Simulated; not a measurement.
The numbers below are computed, except where a source is named.
Charge is removed step by step from the 5p down level of No, starting from [Kr] 4d10 4f14 5s2 5p(up 3, down 3) 5d10 5f14 6s2 6p6 7s2. Code: a radial shooting solver on a logarithmic mesh with Libxc functionals. Model: scalar-relativistic Kohn-Sham, LDA (Slater exchange, Perdew-Wang correlation), spin-polarised, spherical densities, point nucleus.

| removed (e) | E - E(0) (eV) | eigenvalue (eV) | E minus straight line (eV) |
|---|---|---|---|
| 0 | 0.000 | -302.31 | 0.000 |
| 0.125 | 37.825 | -304.25 | -0.908 |
| 0.25 | 75.896 | -306.25 | -1.569 |
| 0.375 | 114.22 | -308.30 | -1.977 |
| 0.5 | 152.80 | -310.41 | -2.125 |
| 0.625 | 191.66 | -312.56 | -2.006 |
| 0.75 | 230.78 | -314.76 | -1.616 |
| 0.875 | 270.18 | -316.99 | -0.949 |
| 1 | 309.86 | -319.27 | 0.000 |

Removing the whole electron costs 309.86 eV by Delta-SCF, against 302.31 eV from minus the eigenvalue at the starting occupation. Slater's transition state (half an electron removed) gives 310.41 eV. Integrating minus the eigenvalue over the occupation (Janak's theorem) gives 310.53 eV. In this scalar-relativistic scheme the density is built from large components alone, so the theorem holds only approximately. The mean slope of the eigenvalue, de/dn, is 17.0 eV per electron.

Cost: 9 timed runs behind this took 0.39 to 0.46 s of wall time each (median 0.43 s), on one thread (processor not recorded).
